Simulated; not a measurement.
Stepwise reaction of `C[CH](C)[GaH][CH](C)C` with hydrogen, as a gas-phase model of exchange steps in deposition or etching. ΔE in kJ/mol.

Calculated with an electronic-structure code (gas phase, PBE0-D4/def2-TZVP geometries, no zero-point term in ΔE). CBS: MP2 limit from def2 TZ/QZ plus the TZ coupled-cluster correction, frozen cores. This one scheme is used for every species. Functionals use def2-TZVPP. B3LYP here is the variant with VWN-RPA as its local correlation; programs differ in this. For Ga outer-core shells are correlated without core-valence functions, which leaves a few kJ/mol of doubt a bond. Scalar relativity is left out up to krypton. One conformer a species, not always the lowest.

| step | reaction | PBE-D4 | B3LYP-D4 | ωB97M-V | CCSD(T)/CBS |
| --- | --- | --- | --- | --- | --- |
| 1 | `C[CH](C)[GaH][CH](C)C` + H₂ → `C[CH](C)[GaH2]` + `CCC` | -42.1 | -48.0 | -49.8 | -39.5 |

Q: Give the row of step 2, `C[CH](C)[GaH2]` + H₂ → `[GaH3]` + `CCC`. (Best estimate.)

A: Computed: 
```csv
step,reaction,PBE-D4,B3LYP-D4,ωB97M-V,CCSD(T)/CBS
2,`C[CH](C)[GaH2]` + H₂ → `[GaH3]` + `CCC`,-42.4,-48.5,-50.2,-39.8
```

Q: By hand: ΔE of the 2 steps together at CCSD(T)/CBS.

A: (-39.5) + (-39.8) = -79.3 kJ/mol, or -39.6 kJ/mol a step.

In ΔE the steps differ by no more than 0.3 kJ/mol. All are downhill at CCSD(T)/CBS. PBE-D4 differs from CCSD(T)/CBS by -2.6 to -2.6 kJ/mol a step. Isolated molecules leave out the surface, adducts and barriers. Largest T1 diagnostic: 0.013.

Wall-clock times of runs on species here (2 to 22 atoms): PBE0-D4/def2-TZVPP single point (5 runs), 0.05 to 9.5 s each on 2 to 5 threads, plus one NVIDIA H100 GPU for one of the runs; PBE0-D4/def2-TZVP vibrational analysis (4 runs), 0.15 s to 2.5 min each on 2 to 4 threads. They ran on AMD EPYC 7R13 or Arm Neoverse V2 (where recorded). Some hosts and some GPUs were shared, and the program was a development build.
